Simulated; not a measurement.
Charge is removed step by step from the 7s down level of the actinium ion Ac+, starting from [Rn] 7s(up 1, down 1). Method: scalar-relativistic Kohn-Sham, r2SCAN, spin-polarised, spherical densities, finite nucleus; meta-GGA in the generalised Kohn-Sham scheme; Fermi nuclear charge, rms radius 5.6697 fm; computed with a radial shooting solver on a logarithmic mesh with Libxc functionals.

removed (e),E - E(0) (eV),eigenvalue (eV)
0,0.000,-9.273
0.25,2.456,-10.378
0.5,5.182,-11.420
0.75,8.153,-12.332

The mean slope of the eigenvalue, de/dn, is 4.08 eV per electron.

Run times: 4 timed runs behind this took 0.26 to 0.36 s of wall time each, on one thread (processor not recorded).
